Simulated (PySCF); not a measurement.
Choosing a molecule for a target property.

All species are isolated and taken at one optimised geometry, non-relativistic unless stated. Electronic properties by PySCF.

Dipoles, sizes and rotational constants follow the conformer. The torsions of the flexible species, by atom-mapped SMILES:
- `[CH2:1]=[CH:2][P@H:3](=[S:4])[CH:5]([CH3:6])[CH3:7]`: C1–C2–P3–S4 5°, C2–P3–C5–C6 -167°
- `[CH:1]#[C:2][CH2:3][n:4]1[n:5][cH:6][cH:7][n:8]1`: C2–C3–N4–N5 -89°
- `[CH2:1]=[CH:2][c:3]1[n:4][nH:5][n:6][c:7]1[C:8]#[N:9]`: C1–C2–C3–N4 180°
- `[CH3:1][C:2]([CH3:3])([CH3:4])[CH2:5][Cl:6]`: C1–C2–C5–Cl6 180°

The conformers of `O=C[C@H]1[SiH2][SiH2][SiH2]C1=O` aren't listed.

Question: Wanted: static isotropic polarisability between 80 au and 110 au (CAM-B3LYP/def2-SVPD) and HOMO energy below -8.4 eV (CAM-B3LYP/def2-SVPD), at GFN2-xTB geometries. Which candidate meets both?
A. `C#Cc1cnnn1C`
B. `CC(C)(CCl)C`
C. `O=C[C@H]1[SiH2][SiH2][SiH2]C1=O`
D. `C=Cc1c(C#N)n[nH]n1`
E. `C=C[P@H](=S)C(C)C`
F. `C#CCN1N=CC=N1`

Answer: D. Computed values:
```csv
species,static isotropic polarisability,HOMO energy
C#CCN1N=CC=N1,73.3 au,-9.16 eV
CC(C)(CCl)C,75.0 au,-9.71 eV
C#Cc1cnnn1C,77.9 au,-8.53 eV
C=Cc1c(C#N)n[nH]n1,82.1 au,-8.87 eV
C=C[P@H](=S)C(C)C,105.3 au,-7.82 eV
O=C[C@H]1[SiH2][SiH2][SiH2]C1=O,120.1 au,-8.33 eV
```

Question: Wanted: HOMO–LUMO gap between 8.2 eV and 10.4 eV (CAM-B3LYP/def2-SVPD) and electronic spatial extent ⟨r²⟩ about the centre of nuclear charge below 880 bohr² (CAM-B3LYP/def2-SVPD), at GFN2-xTB geometries. Which candidate meets both?
A. `C(C)(C)(CCl)C`
B. `C#CC1=CN=NN1C`
C. `c1cc(ccc1C#P)Cl`
D. `C#CCn1nccn1`
E. `C=Cc1n[nH]nc1C#N`
F. `C=C[P@H](=S)C(C)C`

Answer: B. Computed values:
```csv
species,HOMO–LUMO gap,electronic spatial extent ⟨r²⟩ about the centre of nuclear charge
c1cc(ccc1C#P)Cl,6.71 eV,2213 bohr²
C=C[P@H](=S)C(C)C,8.10 eV,1217 bohr²
C=Cc1n[nH]nc1C#N,8.28 eV,1061 bohr²
C#CC1=CN=NN1C,8.48 eV,860 bohr²
C#CCn1nccn1,9.93 eV,908 bohr²
C(C)(C)(CCl)C,10.88 eV,832 bohr²
```

Question: Wanted: lowest singlet excitation between 4.5 eV and 5.2 eV (TDDFT CAM-B3LYP/def2-SVPD) and smallest rotational constant below 1.5 GHz (GFN2-xTB), at GFN2-xTB geometries. Which candidate meets both?
A. `C=C[P@H](=S)C(C)C`
B. `CC(C)(C)CCl`
C. `P#CC1=CC=C(Cl)C=C1`
D. `C#Cc1cnnn1C`

Answer: A. Computed values:
```
           species  lowest singlet excitation  smallest rotational constant
P#CC1=CC=C(Cl)C=C1                    3.88 eV                     0.436 GHz
 C=C[P@H](=S)C(C)C                    5.16 eV                     1.104 GHz
       C#Cc1cnnn1C                    5.29 eV                     1.330 GHz
       CC(C)(C)CCl                    7.47 eV                     1.739 GHz
```

Question: Wanted: dipole moment above 4 D (CAM-B3LYP/def2-SVPD) and lowest triplet excitation (Tamm–Dancoff) below 6 eV (TDA CAM-B3LYP/def2-SVPD), at GFN2-xTB geometries. Which candidate meets both?
A. `C(C#C)n1nccn1`
B. `C=Cc1n[nH]nc1C#N`
C. `CC(C)(C)CCl`
D. `C=C[P@H](=S)C(C)C`

Answer: D. Computed values:
```
          species  dipole moment  lowest triplet excitation (Tamm–Dancoff)
    C(C#C)n1nccn1         0.17 D                                   5.02 eV
      CC(C)(C)CCl         2.06 D                                   6.81 eV
 C=Cc1n[nH]nc1C#N         3.85 D                                   3.60 eV
C=C[P@H](=S)C(C)C         4.31 D                                   4.36 eV
```

Time and hardware: 7 timed runs behind this (TDDFT CAM-B3LYP/def2-SVPD; inputs of 13 to 18 atoms) took 36 s to 2.7 min of wall time each (median 51 s), on one thread of Arm Neoverse N1 or Arm Neoverse V1 (where recorded). Some hosts were shared, so the times are rough.
